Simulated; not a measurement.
Series: H-ended Si [110] rods of face-fused adamantane cages. Isolated molecules, 0 K electronic values unless said otherwise. Each species was relaxed from one start; no search for lower structures was made at this level.

These are PBE-D3(BJ)/def2-SVP in values and carry that method's errors. All candidates: neutral, multiplicity 1.

```yaml
vertical ionisation energy (Delta-SCF): 7.68 eV
dipole_moment: 0.05 D
HOMO: -6.16 eV
```

Question: Name which member has these values.
A) Si18H24 rod of 3 cages
B) Si10H16 rod of 1 cage
C) Si22H28 rod of 4 cages
D) Si30H36 rod of 6 cages

Answer: A, Si18H24 rod of 3 cages. The others give Si10H16 rod of 1 cage: 8.60 eV, 0.00 D, -6.78 eV; Si30H36 rod of 6 cages: 7.00 eV, 0.00 D, -5.74 eV; Si22H28 rod of 4 cages: 7.39 eV, 0.00 D, -5.97 eV
